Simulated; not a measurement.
All-electron atom: Sc+ in [Ar] 3d1 4s1. Calculated with a radial shooting solver on a logarithmic mesh with Libxc functionals: non-relativistic Kohn-Sham, SOGGA, spin-polarised, spherical densities, point nucleus; open shells are filled with parallel spins first.

Normalised radial functions P(r) = r R(r), r in bohr:

| r | 3d up | 4s up |
|---|---|---|
| 0.002383 | 0.0000 | 0.0144 |
| 0.003103 | 0.0000 | 0.0184 |
| 0.004072 | 0.0000 | 0.0237 |
| 0.005303 | 0.0000 | 0.0301 |
| 0.00696 | 0.0000 | 0.0381 |
| 0.009063 | 0.0000 | 0.0474 |
| 0.0118 | 0.0001 | 0.0580 |
| 0.01549 | 0.0002 | 0.0701 |
| 0.02017 | 0.0003 | 0.0818 |
| 0.02648 | 0.0007 | 0.0922 |
| 0.03448 | 0.0015 | 0.0979 |
| 0.04489 | 0.0031 | 0.0952 |
| 0.05892 | 0.0065 | 0.0788 |
| 0.07673 | 0.0128 | 0.0453 |
| 0.1007 | 0.0251 | -0.0088 |
| 0.1311 | 0.0466 | -0.0750 |
| 0.1708 | 0.0830 | -0.1389 |
| 0.2241 | 0.1427 | -0.1743 |
| 0.2919 | 0.2278 | -0.1489 |
| 0.3831 | 0.3442 | -0.0450 |
| 0.4988 | 0.4760 | 0.1092 |
| 0.6495 | 0.6068 | 0.2501 |
| 0.8526 | 0.7079 | 0.2889 |
| 1.11 | 0.7408 | 0.1657 |
| 1.457 | 0.6957 | -0.0995 |
| 1.897 | 0.5888 | -0.3867 |
| 2.471 | 0.4485 | -0.5826 |
| 3.243 | 0.2973 | -0.6061 |
| 4.223 | 0.1635 | -0.4536 |
| 5.543 | 0.0674 | -0.2377 |
| 7.217 | 0.0203 | -0.0862 |
| 9.398 | 0.0038 | -0.0190 |

3d up: eigenvalue -10.484 eV, 0 radial nodes, <r> = 1.70 bohr, 90 % of the charge inside 2.96 bohr. 4s up: eigenvalue -10.110 eV, 3 radial nodes at r = 0.0969, 0.416, 1.33 bohr, <r> = 3.33 bohr, 90 % of the charge inside 4.89 bohr.

Cost: the run behind this took 0.19 s of wall time on one thread of Arm Neoverse N1. The host was shared with other jobs.
